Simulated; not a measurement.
Consider the formal exchange of groups at the Si–Sn bond: `[CH3][AlH][SnH2][SiH3]` + `[F][InH][F]` → `[F][In]([F])[SiH3]` + `[CH3][AlH][SnH3]`.

Isolated molecules relaxed with PBE0-D4/def2-TZVP; ΔE leaves out vibrations. CBS: MP2 limit from def2 TZ/QZ plus the TZ coupled-cluster correction, frozen cores. Functionals use def2-TZVPP. Elements past krypton have def2 core potentials. For In, Sn outer-core shells are correlated without core-valence functions, which leaves a few kJ/mol of doubt a bond. Each species was taken in one conformer, which may not be the lowest.

`[CH3][AlH][SnH2][SiH3]`:

```xyz
13

C     1.753    1.767    0.339
Al    1.882   -0.119   -0.144
Sn   -0.303   -1.621   -0.397
Si   -2.469   -0.326    0.072
H     2.230    2.388   -0.428
H     0.727    2.117    0.469
H     2.298    1.957    1.270
H     3.315   -0.770   -0.386
H    -0.277   -2.972    0.661
H    -0.439   -2.287   -1.972
H    -2.447    0.224    1.456
H    -3.681   -1.177   -0.071
H    -2.590    0.820   -0.870
```

`[F][InH][F]`:

Z-matrix (Å, degrees):
```
In
F 1 1.935
F 1 1.935 2 106.8
H 1 1.681 2 126.6 3 180.0
```

`[F][In]([F])[SiH3]`:

Cartesian coordinates in Å:
```
F 1.790 -0.331 -2.295
In 0.635 0.559 -1.009
F 0.633 2.439 -1.503
Si -0.601 -0.519 0.932
H -1.777 0.317 1.270
H 0.339 -0.584 2.078
H -1.019 -1.881 0.526
```

`[CH3][AlH][SnH3]`:

Cartesian coordinates in Å:
```
C 1.511 1.101 0.785
Al 0.610 -0.586 0.397
Sn -1.697 -0.687 -0.928
H 1.614 1.232 1.868
H 0.993 1.975 0.386
H 2.528 1.091 0.379
H 1.264 -1.953 0.886
H -1.590 -1.619 -2.362
H -2.283 0.851 -1.406
H -2.951 -1.404 -0.005
```

```
             level  ΔE (kJ/mol)
           ωB97X-V        -14.1
           ωB97M-V        -14.5
            B2PLYP        -18.1
     HF/def2-TZVPP        -16.7
SCS-MP2/def2-TZVPP        -14.4
CCSD(T)/def2-TZVPP        -13.3
    MP2/def2-QZVPP        -12.0
    CCSD/CBS(def2)        -13.3
```

Problem. What does CCSD(T)/CBS give? (Best estimate.)

Solution. Computed: -12.2 kJ/mol. The listed levels differ from it by -1.9, -2.3, -5.9, -4.5, -2.2, -1.1, 0.2, -1.1 kJ/mol.

Largest T1 diagnostic among the species: 0.017.

In def2-TZVPP, CCSD(T) changes the Hartree–Fock value by +3.4 kJ/mol (the triples alone add +1.2 kJ/mol) and MP2 changes it by +4.0 kJ/mol. The D4 term adds +4.7 kJ/mol with B3LYP and +2.9 kJ/mol with PBE0; it sums over pairs of atoms, weighted by their polarisabilities, and B3LYP, whose exchange is more repulsive, gets the larger term.

B3LYP here is the variant with VWN-RPA as its local correlation; programs differ in this.

CCSD(T)/CBS has its own doubt, a few kJ/mol and more with outer-core shells, so smaller differences from it don't rank the levels.

Wall times of runs on species here (4 to 13 atoms): PBE0-D4/def2-TZVPP single point (4 runs), 2.3 to 4.6 s each on 2 to 4 threads; CCSD(T)/def2-QZVPP single point, 8.5 s on one NVIDIA H100 GPU, with 2 threads; wB97X-V/def2-TZVPP single point (4 runs), 6.5 to 12 s each on 2 to 4 threads; PBE0-D4/def2-TZVP relaxation (4 runs), 16 to 47 s each on 2 to 4 threads; MP2/def2-QZVPP single point (3 runs), 8 to 43 s each on 2 to 4 threads; PBE0-D4/def2-TZVP vibrational analysis (3 runs), 33 s to 2.6 min each on 2 threads. They ran on various AMD EPYC and Arm Neoverse processors (where recorded). Some hosts and some GPUs were shared, and the program was a development build.
